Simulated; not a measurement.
Trial structure: MoO2Cl2, start shape: seesaw, trans O/O.

```xyz
5

Mo    -0.2709    -0.4693     0.0000
O     -0.2709    -0.4693     2.0956
O     -0.2709    -0.4693    -2.0956
Cl     2.4385    -0.4693     0.0000
Cl    -1.6257     1.8772     0.0000
```
Charge 0, spin multiplicity 1.

Problem. Where does a relaxation with B3LYP (VWN5)/def2-TZVP with def2 ECPs, restricted as run take it?

Solution. After 9 energy evaluations the energy has fallen by 228.2 kcal/mol and the intended bonds are there, in a shape that is tetrahedral. The end point (C2v): minimum.

Final distances Mo1–O2 1.677 Å, Mo1–O3 1.677 Å, Mo1–Cl4 2.262 Å, Mo1–Cl5 2.262 Å; angles at Mo1 107, 110, 110, 110, 110, 112°.

Bonds are judged by distance (1.2 times the sum of covalent radii, 1.32 for bridging hydrogen, 1.5 where pieces are held stiffly; atoms across a flat four-ring of two O, N, S or halogen bridges, and doubly bridged s-block atoms, are not joined).
